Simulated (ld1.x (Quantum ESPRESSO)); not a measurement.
Building the TM potential for Nd (PBE, scalar-relativistic).

```json
{
 "Element": "neodymium",
 "Generator": "ld1.x (Quantum ESPRESSO) 7.5",
 "Type": "norm-conserving Troullier–Martins (Kleinman–Bylander form)",
 "Functional": "PBE",
 "Relativity": "scalar-relativistic",
 "Frozen core": "[Kr] 4d10 4f3",
 "Valence charge": "11",
 "Reference configuration": "5s2 5p6 5d1 6s2 6p0",
 "Partial waves": "5s (bound): rc 1.85 bohr; 5d (bound): rc 3.60 bohr; 5p (bound): rc 2.20 bohr",
 "Local potential": "the p channel",
 "Core correction": "Bessel-smoothed model core inside 1.05 bohr"
}
```

Occupied shells without a wave of their own: 6s. They enter only through the test configuration that unscreens the potential, and ld1.x also counts them in the model core charge.

Question: Is a potential produced?

Answer: No. ld1.x (Quantum ESPRESSO) 7.5 stopped with "run_pseudo: Errors in PS-KS equation": the pseudo-atom solver did not find the valence states with the expected number of nodes, which is the usual sign of a ghost state. Before that it printed "Warning: n=2, l=0 expected 1 nodes, found 2".

The calculation behind this lasted 1.5 s of wall time on one thread (processor not recorded).
